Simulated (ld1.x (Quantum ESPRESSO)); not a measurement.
# caesium PAW: all-electron and pseudo phase curves

Cs (Z = 55), PAW, made with ld1.x (Quantum ESPRESSO) 7.5 (PBE, scalar-relativistic). Core [Kr] 4d10, reference 5s2 5p6 5d0 6s1 6p0. Waves: 5s (bound): rcut 2.60, rcutus 3.45 bohr; 6s (bound): rcut 2.60, rcutus 3.45 bohr; 5p (bound): rcut 3.35, rcutus 3.65 bohr; 6p (bound, empty): rcut 3.35, rcutus 3.65 bohr; 5d (bound, empty): rcut 4.00, rcutus 4.55 bohr; 5d channel at 2.28 Ry: rcut 4.00, rcutus 4.55 bohr. Local part: all-electron potential smoothed inside 2.75 bohr (lloc = -1). Core correction: Bessel-smoothed model core inside 2.55 bohr. Augmentation charge: BESSEL, radius 2.30 bohr.

The phase is arctan(r·u′/u) with u = r·R(r), unwrapped; energies in Ry, scanned from -4 to 5 Ry. A pole is an energy at which the radial function vanishes at the test radius. The pseudo phase is shifted by a multiple of π to meet the all-electron one at the reference energy, and phase errors are pseudo minus all-electron; the curves can meet again beyond the range given. Levels narrower than the energy grid can be missing from the lists of poles.

```
channel  radius (bohr)  reference energy (Ry)  poles, all-electron      poles, pseudo  unbroken range about the reference energy with phases within 0.05 rad  phase error 1 Ry above the reference energy (rad)
      s           4.95                  -0.15           0.45, 2.97         0.46, 3.12                                                              below 1.3                                             +0.003
      p           4.95                  -0.05    -0.98, 0.95, 3.62  -0.98, 0.85, 3.32                                                            -1.3 to 1.1                                             -0.035
      d           4.95                  -0.03     0.22, 1.95, 4.82   0.22, 1.95, 4.68                                                              below 3.1                                             -0.034
```

The ghost test of this file was not conclusive. Its overlap operator is not positive definite in a basis up to 400 Ry (lowest eigenvalue p -0.46), so the file is unfit for use: the generalised eigenproblem breaks down once the basis is large enough, and its test numbers describe a broken file.

Phases in the p channel:

```tsv
E (Ry)	all-electron	pseudo
-4.00	1.467	1.467
-3.76	1.464	1.464
-3.52	1.460	1.460
-3.28	1.456	1.456
-3.04	1.451	1.451
-2.80	1.445	1.445
-2.56	1.439	1.439
-2.32	1.431	1.432
-2.08	1.423	1.423
-1.84	1.411	1.413
-1.60	1.397	1.400
-1.36	1.376	1.397
-1.12	1.324	1.316
-0.88	-1.755	-1.758
-0.64	-1.826	-1.829
-0.40	-1.909	-1.910
-0.16	-2.088	-2.089
0.08	-2.800	-2.805
0.32	-4.189	-4.213
0.56	-4.540	-4.563
0.80	-4.665	-4.693
1.04	-4.737	-4.779
1.28	-4.799	-4.874
1.52	-4.870	-5.059
1.76	-4.994	-5.961
2.00	-5.387	-7.399
2.24	-7.006	-7.650
2.48	-7.559	-7.739
2.72	-7.700	-7.787
2.96	-7.765	-7.819
3.20	-7.806	-7.843
3.44	-7.835	-7.864
3.68	-7.860	-7.883
3.92	-7.883	-7.901
4.16	-7.908	-7.921
4.40	-7.938	-7.944
4.64	-7.980	-7.972
4.88	-8.053	-8.012
```

Timing: the run behind this took 1.4 s of wall time on one thread (processor not recorded).
